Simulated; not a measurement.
The numbers below are computed, except where a source is named.
Co3+, configuration [Ne] 3p6 3d6 4s2 (not the ground configuration). Level of theory: scalar-relativistic Kohn-Sham, AM05, spin-unpolarised, spherical densities, finite nucleus; Fermi nuclear charge, rms radius 3.7875 fm (a radial shooting solver on a logarithmic mesh with Libxc functionals).

Normalised radial functions P(r) = r R(r), r in bohr:

r	2s	4s
0.002114	0.1792	0.0272
0.003154	0.2577	0.0390
0.004668	0.3627	0.0550
0.006908	0.5000	0.0757
0.01031	0.6709	0.1015
0.01525	0.8503	0.1284
0.02257	0.9922	0.1491
0.0334	1.0007	0.1485
0.04983	0.7264	0.1028
0.07375	0.0590	-0.0044
0.1091	-0.9377	-0.1562
0.1628	-1.8566	-0.2619
0.241	-2.0345	-0.1690
0.3566	-1.3547	0.1518
0.5278	-0.4964	0.4180
0.7873	-0.0784	0.2056
1.165	-0.0042	-0.4112
1.724	0.0000	-0.8075
2.572	0.0000	-0.5949
3.807	0.0000	-0.1849
5.634	0.0000	-0.0194

2s: eigenvalue -961.84 eV, 1 radial node at r = 0.0757 bohr, <r> = 0.256 bohr, 90 % of the charge inside 0.396 bohr. 4s: eigenvalue -38.111 eV, 3 radial nodes at r = 0.0728, 0.303, 0.909 bohr, <r> = 2.02 bohr, 90 % of the charge inside 2.93 bohr.

Timing: the calculation behind this took 0.07 s (wall time) on one thread (processor not recorded).
